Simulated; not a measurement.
Zn29+, 1 electrons, occupied as 1s0.5 2p0.5 (fractional occupations, a model configuration).

Method: scalar-relativistic Kohn-Sham, BLYP, spin-polarised, spherical densities, point nucleus; open shells are filled with parallel spins first; computed with a radial shooting solver on a logarithmic mesh with Libxc functionals.

Energy parts (eV):
part                      energy
total                  -7749.998
kinetic                 7920.863
electron-nucleus      -15659.832
Hartree                  133.492
exchange-correlation    -144.521

Orbitals (lengths in bohr, moments of r in powers of bohr):
| orbital | occ. | eigenvalue (eV) | <r> |
|---|---|---|---|
| 1s up | 0.5 | -12313.89 | 0.04908 |
| 2s up | 0 | -3031.753 | 0.1976 |
| 2p up | 0.5 | -2993.102 | 0.1663 |
| 3p up | 0 | -1314.169 | 0.4186 |

The highest occupied level is 2p up at -2993.1 eV. The configuration is held as typed, so some empty levels lie below it. Spin moment in Bohr magnetons: 1.

Time and hardware: the calculation behind this needed 0.05 s of wall time on one thread (processor not recorded).
